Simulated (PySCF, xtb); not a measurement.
C₄H₆BFO, SMILES O=C1CCCB1F.

GFN2-xTB run with xtb at its own geometry gives an orbital gap of 2.01 eV and a dipole moment of 4.01 D.

Geometry optimised at B3LYP-D3(BJ)/def2-SVP. The structure was generated by enumeration, and PubChem lists no compound with its InChIKey, so it may never have been made. Other conformers were not sampled.

Question: What does ωB97X/def2-TZVP run with PySCF give? (An estimate is asked for; the answer gives what the named calculation found.)

Answer: gap 9.11 eV (levels -9.16 and -0.05 eV), dipole 3.75 D.
